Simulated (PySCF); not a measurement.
Mapped SMILES: `[CH3:1][C:2]([CH3:3])([CH3:4])[c:5]1[cH:6][cH:7][cH:8][s+:9][cH:10]1`. Hydrogens are named by the atom that carries them.

Geometry: PBE0-D3(BJ)/def2-SVP; GIAO shifts from PySCF, gas phase, non-relativistic, averaged over equivalent atoms.

At PBE0/pcSseg-1 (242 basis functions, 76 s wall time on 1 thread of an Arm Neoverse V1, shared host):
| atoms | δ (ppm) |
| --- | --- |
| C5 | 172.5 |
| C8 | 162.0 |
| C6 | 158.4 |
| C10 | 158.3 |
| C7 | 141.9 |
| C2 | 41.2 |
| C1/C3/C4 | 31.7 |
| S9 | 353.3 |
| H(C8) | 9.53 |
| H(C10) | 9.50 |
| H(C6) | 9.32 |
| H(C7) | 8.97 |
| H(C1)/H(C3)/H(C4) | 1.64 |

Scale: 13C (184.41 ppm), 1H (31.27 ppm) vs TMS; CS2 for 33S (495.66 ppm) (reference shieldings calculated alike).

Question: Predict the values at wB97X-D/pcSseg-1 on the same geometry.

Answer: 
| atoms | δ at wB97X-D/pcSseg-1 | change |
| --- | --- | --- |
| C5 | 173.5 | +1.0 |
| C8 | 165.6 | +3.6 |
| C6 | 160.8 | +2.4 |
| C10 | 161.4 | +3.1 |
| C7 | 143.0 | +1.1 |
| C2 | 40.1 | -1.1 |
| C1/C3/C4 | 31.7 | +0.0 |
| S9 | 359.3 | +6.0 |
| H(C8) | 9.60 | +0.07 |
| H(C10) | 9.55 | +0.05 |
| H(C6) | 9.37 | +0.05 |
| H(C7) | 8.96 | -0.01 |
| H(C1)/H(C3)/H(C4) | 1.63 | -0.01 |

δ = σ(ref) − σ, references computed at the same level: TMS for 13C (σ = 184.54 ppm) and 1H (σ = 31.38 ppm); 33S (σ = 493.71 ppm) vs CS2.

The largest change is at S9 (aromatic ring sulfur). Cost: 242 basis functions, 71 s wall time on 1 thread of an Arm Neoverse V1, shared host. The order of the carbon signals changes between the two levels.
